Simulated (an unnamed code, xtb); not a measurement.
PBE against PBE0 for GaFCl2, multiplicity 1. Each level is taken at its own relaxed geometries (xtb for GFN2-xTB; the unnamed code for the rest; where no basis is named, def2-TZVP; correlated levels with the program's default frozen cores; DFT functionals carry a dispersion term only where D3 is named).

The structure compared is the lowest at PBE0 among those that both levels reach and that pass the checks made (modes over 15 cm⁻¹, clear bonding, no singlet with degenerate open orbitals and, where defined, T1 under 0.022 for singlets or 0.03 for open shells and <S²> within 0.1 of the pure value). Its geometry at PBE0:

```xyz
4

Ga     0.0642     0.0000     0.0000
F      1.7977     0.0000     0.0000
Cl    -0.9310     1.8546     0.0000
Cl    -0.9310    -1.8546     0.0000
```
Charge 0, spin multiplicity 1.

```
quantity                               GFN2-xTB    PBE   PBE0    MP2  PBE − PBE0
-------------------------------------  --------  -----  -----  -----  ----------
mean Cl–Ga bond (Å)                       2.077  2.123  2.105  2.104      +0.018
mean F–Ga bond (Å)                        1.768  1.756  1.734  1.733      +0.022
highest mode (cm⁻¹)                         449    673    713    720         -40
harmonic zero-point energy (kcal/mol)      2.22   2.79   2.94   2.99       -0.15
```

The ab initio and DFT runs are restricted. MP2 started from a stationary point reached with PBE0/def2-TZVP. Only some starts were tried; other isomers or loose complexes may lie lower. Modes are matched by rank, not by symmetry. 

PBE0 is itself an approximate functional, so these are differences between two approximations. Differences are taken before rounding.
Bonds are judged by distance (1.2 times the sum of covalent radii, 1.32 for bridging hydrogen, 1.5 where pieces are held stiffly; atoms across a flat four-ring of two O, N, S or halogen bridges, and doubly bridged s-block atoms, are not joined).
